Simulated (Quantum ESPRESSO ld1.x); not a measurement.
All-electron atom: Cf XLI in [Kr] 4d10 4f12. Method: scalar-relativistic Kohn-Sham, revPBE, spin-unpolarised, spherical densities, point nucleus; computed with ld1.x of Quantum ESPRESSO 7.5. Some entries of the table are withheld. Estimate them.

| orbital | occ. | eigenvalue (eV) | <r> (bohr) |
|---|---|---|---|
| 1s | 2 | -137320 | 0.01236 |
| 2s | 2 | -27494.1 | 0.05187 |
| 2p | 6 | -22528.5 | 0.04933 |
| 3s | 2 | (1) | 0.1338 |
| 3p | 6 | -6771.50 | 0.1396 |
| 3d | 10 | -5722.22 | 0.1273 |
| 4s | 2 | (2) | 0.2836 |
| 4p | 6 | -2672.71 | 0.3060 |
| 4d | 10 | -2266.45 | 0.3121 |
| 4f | 12 | -1862.11 | 0.2956 |
| 5s | 0 | -1598.35 | 0.5261 |
| 5p | 0 | (3) | (4) |

Answer. 
(1) 3s eigenvalue (eV): -8130.86
(2) 4s eigenvalue (eV): -3126.62
(3) 5p eigenvalue (eV): -1420.46
(4) 5p <r> (bohr): 0.5684

Timing: the run behind this took 0.7 s of wall time on one thread of Intel Xeon at 2.6 GHz. The host was shared, so the time is rough.
